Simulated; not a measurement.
Reaction (ligand exchange at the Si–C bond): `CC[SiH2]S` + `CNC` → `CN(C)[SiH2]S` + `CC`

Calculated with an electronic-structure code (gas phase, PBE0-D4/def2-TZVP geometries, no zero-point term in ΔE). CCSD(T)/CBS adds triple-zeta CCSD(T) − MP2 to the extrapolated MP2 energy (def2 sets, frozen cores). This one scheme is used for every species. Functionals use def2-TZVPP. Each species was taken in one conformer, which may not be the lowest.

```json
{"level": "r2SCAN-D4", "ΔE (kcal/mol)": "-15.8"}
{"level": "HF/def2-TZVPP", "ΔE (kcal/mol)": "-16.0"}
```

(1) What does CCSD(T)/CBS give? (An estimate is asked.)

Largest T1 diagnostic among the species: 0.011.

Answers

(1) Computed: -15.9 kcal/mol. The listed levels differ from it by 0.1, -0.1 kcal/mol.

The D4 term adds −1.3 kcal/mol with B3LYP and −0.8 kcal/mol with PBE0; it sums over pairs of atoms, weighted by their polarisabilities, and B3LYP, whose exchange is more repulsive, gets the larger term.

B3LYP here is the variant with VWN-RPA as its local correlation; programs differ in this.

CCSD(T)/CBS has its own doubt, a few kJ/mol and more with outer-core shells, so smaller differences from it don't rank the levels.

Wall-clock times of runs on species here (8 to 14 atoms): PBE0-D4/def2-TZVPP single point (4 runs), 0.65 to 4 s each; PBE0-D4/def2-TZVP vibrational analysis (3 runs), 20 s to 2.6 min each. They ran on 2 to 4 threads of Arm Neoverse V2 or Intel Xeon Platinum 8259CL (where recorded). Some hosts were shared with other jobs. The program was a development build.
